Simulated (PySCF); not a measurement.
Static response to an electric field

Species: C2H5PSi.
Structure used (PBE0-D3(BJ)/def2-SVP), in Å, numbered top down from 1:
```
atom  x, y, z in Å
C1     2.329   -0.411    0.060
C2     1.247    0.143   -0.009
Si3   -0.407    0.925   -0.119
P4    -2.091   -0.584    0.013
H5     3.287   -0.897    0.122
H6    -0.524    1.638   -1.424
H7    -0.565    1.901    0.998
H8    -1.470   -1.473   -0.918
H9    -1.523   -1.233    1.152
```

Level: CAM-B3LYP/def2-SVPD (PySCF), static field, nuclei fixed, core orbitals frozen in the response. The polarisability tensor in these axes (au):

```
x   99.15 -0.49  0.57
y   -0.49 73.21 -1.22
z    0.57 -1.22 61.66
```

Task: Give the principal values, the mean and the anisotropy Δα = √{½[(α1 − α2)² + (α2 − α3)² + (α1 − α3)²]}.

Result: Principal values 61.53, 73.32 and 99.16 au; mean 78.01 au = 11.56 Å³ = 12.86 × 10⁻⁴⁰ C²·m²/J; Δα = 33.34 au (43 % of the mean).

Task: What is the dipole moment, and where does it point?

Result: (0.91, -0.50, 0.07) D, 1.04 D in size, pointing from the negative to the positive side. Measured along this direction, the outermost atoms are P4 at the negative end and H5 at the positive end.

Task: Find the Langevin capture rate constant for NH4+ (18.034 u) meeting this molecule (87.990 u), k = 2.342 × 10⁻⁹ cm³/s × √(α in Å³ / reduced mass in u).

Result: The reduced mass is 14.97 u, so k = 2.06 × 10⁻⁹ cm³/s. The formula leaves out the permanent dipole, which adds to the capture rate.

Task: Form Σ f/ω² (atomic units) for the 10 lowest TDDFT singlets, given as eV and f, and set it beside the mean polarisability, which is this sum over all singlets: 5.86, 0.0004; 6.07, 0.0628; 6.09, 0.0027; 6.69, 0.0116; 6.72, 0.0575; 6.90, 0.2571; 7.39, 0.0065; 7.42, 0.0194; 7.83, 0.0057; 7.87, 0.0267.

Result: They add up to 7.19 au, 9.2 % of the 78.01 au; the largest single term is 3.99 au, from the state at 6.90 eV. Terms in order: 0.01, 1.26, 0.05, 0.19, 0.94, 3.99, 0.09, 0.26, 0.07, 0.32 au. Higher excitations give the rest. The strengths listed sum to 0.450.

Task: What molar refraction does this α imply?

Result: Lorentz–Lorenz: R = (4π/3)N_A α = 2.5225 cm³/(mol·Å³) × 11.56 Å³ = 29.2 cm³/mol, in the limit of long wavelengths.

One conformer (not necessarily the lowest) at the PBE0-D3(BJ)/def2-SVP geometry, without solvent, vibrations or thermal averaging.

These values come from a run that also computed excited states and ΔSCF ions. On one thread, x86-64 server, no GPU (shared host), this took 25 s of wall time.
